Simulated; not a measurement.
# Molecular dynamics, step by step

CH4F2OSi, singlet, PBE0-D4/def2-SVP. Settings (timestep in fs, temperature in K; T counts 21 degrees of freedom):

```yaml
hamiltonian: {xc: pbe0, dispersion: d4}
md: {n_steps: 40, timestep: 1.0, temperature: 700, ensemble: nve, seed: 620, initial_velocities: maxwell_boltzmann}
```

Start, the saddle point found with PBE0-D4 in triple zeta (not stationary at another level):

```xyz
9
angstrom
Si -0.8676 0.1648 0.4327
O 0.3105 0.7920 -1.1057
C 1.1037 -0.0839 -0.6536
H 0.5325 -0.4854 0.7545
F -1.7050 -0.6758 -0.6185
F -1.5129 -0.3992 1.7939
H -0.9912 1.6084 0.6222
H 2.0717 0.2044 -0.2139
H 1.0584 -1.1253 -1.0116
```

```csv
step,time (fs),potential energy less the start (meV),kinetic energy (meV),T (K)
0,0.00,0.0,633.4,700
2,2.00,107.9,527.3,583
4,4.00,278.3,359.4,397
6,6.00,368.2,270.0,298
8,8.00,341.8,295.7,327
10,10.00,243.5,393.5,435
12,12.00,116.2,520.0,575
14,14.00,9.5,626.0,692
16,16.00,-47.3,683.1,755
18,18.00,-67.8,702.3,776
20,20.00,-65.4,704.5,779
22,22.00,-258.9,894.2,988
24,24.00,-499.5,1133.7,1253
26,26.00,-694.0,1330.9,1471
28,28.00,-984.5,1619.8,1790
30,30.00,-1268.3,1896.2,2096
32,32.00,-1255.9,1893.5,2093
34,34.00,-1387.1,2020.6,2233
36,36.00,-1595.7,2231.2,2466
38,38.00,-1887.6,2525.7,2791
40,40.00,-2382.1,3012.2,3329
```

Step 10, positions (Å) and forces (eV/Å):

```json
{"atom": "Si1", "x": "-0.908", "y": "0.203", "z": "0.402", "Fx": "2.085", "Fy": "1.380", "Fz": "-0.762"}
{"atom": "O2", "x": "0.358", "y": "0.833", "z": "-1.058", "Fx": "-1.964", "Fy": "-0.235", "Fz": "-0.303"}
{"atom": "C3", "x": "1.076", "y": "-0.132", "z": "-0.640", "Fx": "0.749", "Fy": "0.400", "Fz": "1.831"}
{"atom": "H4", "x": "0.600", "y": "-0.410", "z": "0.764", "Fx": "-0.139", "Fy": "-0.099", "Fz": "-0.546"}
{"atom": "F5", "x": "-1.735", "y": "-0.733", "z": "-0.610", "Fx": "0.021", "Fy": "0.270", "Fz": "-0.300"}
{"atom": "F6", "x": "-1.451", "y": "-0.402", "z": "1.767", "Fx": "-0.739", "Fy": "-0.895", "Fz": "1.312"}
{"atom": "H7", "x": "-0.939", "y": "1.633", "z": "0.877", "Fx": "-0.063", "Fy": "-0.414", "Fz": "-0.811"}
{"atom": "H8", "x": "2.070", "y": "0.169", "z": "-0.264", "Fx": "0.432", "Fy": "-0.364", "Fz": "0.038"}
{"atom": "H9", "x": "1.044", "y": "-1.193", "z": "-0.946", "Fx": "-0.383", "Fy": "-0.042", "Fz": "-0.460"}
```

Step 16, positions (Å) and forces (eV/Å):

| atom | x | y | z | Fx | Fy | Fz |
| --- | --- | --- | --- | --- | --- | --- |
| Si1 | -0.905 | 0.245 | 0.371 | 0.722 | -0.482 | -2.031 |
| O2 | 0.334 | 0.854 | -1.040 | -0.757 | -0.978 | 1.688 |
| C3 | 1.097 | -0.154 | -0.572 | -0.974 | -1.242 | 0.786 |
| H4 | 0.734 | -0.480 | 0.612 | -0.082 | 0.166 | -0.274 |
| F5 | -1.755 | -0.765 | -0.615 | 0.653 | 0.988 | 0.580 |
| F6 | -1.432 | -0.425 | 1.782 | 0.703 | 0.079 | -0.586 |
| H7 | -0.938 | 1.635 | 0.736 | -0.359 | 0.643 | 0.246 |
| H8 | 2.182 | -0.047 | -0.284 | -0.541 | 0.369 | -0.505 |
| H9 | 0.877 | -1.156 | -1.045 | 0.635 | 0.458 | 0.097 |

Step 28, positions (Å) and forces (eV/Å):

```csv
atom,x,y,z,Fx,Fy,Fz
Si1,-0.899,0.336,0.250,-3.557,-0.193,1.677
O2,0.235,0.828,-0.876,0.791,-1.649,1.705
C3,1.087,-0.270,-0.465,1.288,-0.712,-0.515
H4,0.892,-0.683,0.654,0.291,0.714,-1.777
F5,-1.759,-0.773,-0.595,0.406,0.688,-0.002
F6,-1.339,-0.451,1.758,2.021,1.214,-2.230
H7,-1.350,1.693,0.659,-0.310,-0.268,-0.081
H8,2.170,0.021,-0.541,-0.715,0.010,0.595
H9,0.992,-1.123,-1.185,-0.216,0.196,0.629
```

Last step (40):

```json
{"atom": "Si1", "x (Å)": "-1.0796", "y (Å)": "0.4167", "z (Å)": "0.2134"}
{"atom": "O2", "x (Å)": "0.2351", "y (Å)": "0.7008", "z (Å)": "-0.6112"}
{"atom": "C3", "x (Å)": "1.1623", "y (Å)": "-0.3859", "z (Å)": "-0.4741"}
{"atom": "H4", "x (Å)": "1.0802", "y (Å)": "-0.7927", "z (Å)": "0.5969"}
{"atom": "F5", "x (Å)": "-1.7459", "y (Å)": "-0.7494", "z (Å)": "-0.5850"}
{"atom": "F6", "x (Å)": "-1.1063", "y (Å)": "-0.3992", "z (Å)": "1.5971"}
{"atom": "H7", "x (Å)": "-2.0726", "y (Å)": "1.4942", "z (Å)": "0.4540"}
{"atom": "H8", "x (Å)": "2.1400", "y (Å)": "0.1516", "z (Å)": "-0.5030"}
{"atom": "H9", "x (Å)": "1.0352", "y (Å)": "-1.2352", "z (Å)": "-1.1945"}
```

Hardware: 4 CPU threads of an Arm Neoverse V1, shared host. Wall time about 45 s.
